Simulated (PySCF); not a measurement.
C₂H₇BN₂.
SMILES with atom numbers: `[CH3:1][B@@H-:2]([NH3+:3])[C:4]#[N:5]` (hydrogens: H6, H7, H8 on C1; H9 on B2; H10, H11, H12 on N3)

Geometry (PBE0-D3(BJ)/def2-SVP, Å), atoms numbered from 1 in this order:
```
atom  x, y, z in Å
C1     1.5875   -0.4804    1.5697
B2     0.8595    0.4109    0.4478
N3    -0.6186   -0.2363    0.1552
C4     0.5305    1.8925    0.9074
N5     0.2424    2.9646    1.2472
H6     1.7526   -1.5209    1.2398
H7     1.0425   -0.5101    2.5296
H8     2.5821   -0.0618    1.7889
H9     1.4166    0.4099   -0.6421
H10   -1.1284    0.3050   -0.5451
H11   -1.1863   -0.2587    1.0054
H12   -0.5247   -1.1936   -0.1874
```

Jobs on this species (12 atoms, 38 electrons) with PySCF (density fitting). Hardware of each: one thread of an Arm Neoverse V1, no GPU, on a shared host. Other jobs ran on the host; a repeat could differ by tens of per cent or more. Peak memory is the resident size of the whole Python process, interpreter and libraries included.

```json
{"level and settings": "delta-SCF UKS SCAN, def2-TZVP on the ionised atom, pcseg-1 elsewhere, spin-free X2C", "work": "ΔSCF core ionisation, 5 holes", "basis functions": "122", "SCF cycles": "?", "wall time": "?", "peak memory": "?"}
{"level and settings": "delta-SCF UKS HF, pcX-2 on the ionised atom, pcseg-1 elsewhere, spin-free X2C", "work": "ΔSCF core ionisation, 5 holes", "basis functions": "136", "SCF cycles": "84", "wall time": "18 s", "peak memory": "0.43 GiB"}
{"level and settings": "delta-SCF UKS SCAN, pcX-2 on the ionised atom, pcseg-1 elsewhere, spin-free X2C", "work": "ΔSCF core ionisation, 5 holes", "basis functions": "136", "SCF cycles": "88", "wall time": "34 s", "peak memory": "0.46 GiB"}
{"level and settings": "delta-SCF UKS SCAN, pcX-1 on the ionised atom, pcseg-1 elsewhere, spin-free X2C", "work": "ΔSCF core ionisation, 5 holes", "basis functions": "115", "SCF cycles": "86", "wall time": "28 s", "peak memory": "0.43 GiB"}
{"level and settings": "PBE0-D3(BJ)/def2-SVP, grid level 1", "work": "geometry optimisation from a GFN2-xTB start shaken at random", "basis functions": "105", "SCF cycles": "65", "wall time": "37 s", "peak memory": "0.43 GiB"}
{"level and settings": "delta-SCF UKS PBE, pcX-2 on the ionised atom, pcseg-1 elsewhere, spin-free X2C", "work": "ΔSCF core ionisation, 5 holes", "basis functions": "136", "SCF cycles": "82", "wall time": "19 s", "peak memory": "0.46 GiB"}
{"level and settings": "delta-SCF UKS B3LYP, pcX-2 on the ionised atom, pcseg-1 elsewhere, spin-free X2C", "work": "ΔSCF core ionisation, 5 holes", "basis functions": "136", "SCF cycles": "78", "wall time": "31 s", "peak memory": "0.52 GiB"}
{"level and settings": "delta-SCF UKS SCAN, pcX-2 on the ionised atom, pcseg-1 elsewhere, non-relativistic", "work": "ΔSCF core ionisation, 5 holes", "basis functions": "136", "SCF cycles": "88", "wall time": "34 s", "peak memory": "0.47 GiB"}
{"level and settings": "delta-SCF UKS PBE0, pcX-2 on the ionised atom, pcseg-1 elsewhere, spin-free X2C", "work": "ΔSCF core ionisation, 5 holes", "basis functions": "136", "SCF cycles": "77", "wall time": "31 s", "peak memory": "0.54 GiB"}
```

Question: Fill in the missing figures.

Answer: 
- delta-SCF UKS SCAN, def2-TZVP on the ionised atom, pcseg-1 elsewhere, spin-free X2C; ΔSCF core ionisation, 5 holes: 32 s, 0.43 GiB, 87 SCF cycles

Question: What do all jobs in the table cost together?

Answer: About 4.4 min; the longest takes about 14 % of that, and about 2.1 times as long as the shortest.
